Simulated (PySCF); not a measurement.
**Electron correlation in Fr(78+) (francium, charge +78)**

[He] 2s2 2p5, 2P determinant. Computed with PySCF 2.14 in an uncontracted even-tempered set (18 s from 62 bohr⁻², ratio 2.2; 13 p from 80 bohr⁻², ratio 2.2; 5 d from 310 bohr⁻², ratio 2.4; 5 f from 460 bohr⁻², ratio 2.4; 4 g from 690 bohr⁻², ratio 2.4), with the spin-free X2C one-electron Hamiltonian (Gaussian nucleus). Frozen: nothing; 9 electrons correlated; the 8 highest virtual orbitals of each spin left out.

MP2 pair energies summed by pair of shells (mhartree):

```
 pair   energy  share (%)
2p-2p  -172.39       40.0
2s-2p  -102.82       23.8
1s-1s   -70.05       16.2
1s-2p   -46.52       10.8
1s-2s   -23.12        5.4
2s-2s   -16.43        3.8
```

Total MP2 correlation energy: -431.31 mhartree.

At this charge the one-electron X2C treatment keeps the bare 1/r₁₂, with no two-electron picture change or Breit term. That inflates the 1s pair energies well beyond their four-component values; and a scalar Hamiltonian misses the large spin-orbit splitting of the p shells, which matters for ns² → np² pairs.
